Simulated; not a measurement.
Cartesian coordinates in Å:
```
B 0.641 -1.489 -0.926
N 0.581 -0.494 0.067
Si 2.018 0.255 0.726
Si -1.008 0.004 0.641
C -1.923 0.968 -0.660
H -0.382 -1.972 -1.334
H 1.697 -1.852 -1.364
H 2.165 -0.084 2.166
H 3.198 -0.222 -0.031
H 1.903 1.734 0.613
H -1.778 -1.199 1.046
H -0.770 0.851 1.844
H -1.362 1.861 -0.947
H -2.077 0.357 -1.553
H -2.901 1.283 -0.289
```

Total charge 0; spin multiplicity 1.

Q: List the CAM-B3LYP/def2-TZVPP orbital energies in eV. (Estimate.)

A: the program gave: Occupied: -1801.28, -1801.20, -391.22, -278.46, -185.58, -145.82, -145.73, -101.16, -101.13, -101.13, -101.09, -101.06, -101.03, -25.48, -21.45, -17.27, -16.77, -14.83, -13.52, -13.26, -12.69, -12.43, -12.15, -11.14, -10.99, -10.70, -10.13, -9.61. Lowest empty: 0.52, 1.30, 1.68, 2.15, 2.28, 2.48, 2.67, 3.06.
